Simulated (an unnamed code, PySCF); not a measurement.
Energy difference R1 + R2 → P1 + P2, each structure at its B3LYP-D3(BJ)/def2-SVP stationary point, reached from a drawn start (curvature not checked).
R1: SiCl4 (SMILES Cl[Si](Cl)(Cl)Cl), charge 0, multiplicity 1.
R2: H4O4Si (SMILES O[Si](O)(O)O), charge 0, multiplicity 1.
P1, Cl3H3O4Si2 (SMILES O[Si](O)(O)O[Si](Cl)(Cl)Cl) (charge 0, multiplicity 1):
```xyz
12

O     -1.873    -0.217     0.603
Si    -0.483    -1.008     0.235
O      0.348    -1.378     1.600
O     -0.796    -2.368    -0.620
O      0.451     0.021    -0.716
Si     0.879     1.584    -0.622
Cl    -0.682     2.790    -1.197
Cl     2.492     1.937    -1.822
Cl     1.367     2.035     1.334
H     -2.345     0.216    -0.119
H      0.710    -0.633     2.097
H     -0.066    -2.978    -0.774
```
P2, HCl (SMILES Cl) (charge 0, multiplicity 1):
```json
[
 {"atom": "Cl", "x (Å)": "0.0000", "y (Å)": "0.0000", "z (Å)": "0.6448"},
 {"atom": "H", "x (Å)": "0.0000", "y (Å)": "0.0000", "z (Å)": "-0.6448"}
]
```

P less R. No zero-point or thermal terms. One arrangement of each flexible species, with no search for the lowest.

Frozen-core correlation throughout. CBS(a, b) extrapolates the correlation energy as X⁻³ and adds the Hartree–Fock energy of set b.

Run with the unnamed code with Gaussian orbitals; PySCF for the D3/D4 terms. Each number belongs to the level named beside it.

**Question.** Estimate the reaction energy that CCSD(T)/cc-pV(T+d)Z returns for this input.

**Answer.** -9.4 kcal/mol

**Question.** Predict the reaction energy from PBE-D3(BJ)/def2-TZVPP.

**Answer.** -5.1 kcal/mol

**Question.** Estimate the reaction energy that MP2/CBS(cc-pV(T+d)Z, cc-pV(Q+d)Z) + ΔCCSD(T)/cc-pV(T+d)Z returns for this input.

**Answer.** -7.8 kcal/mol
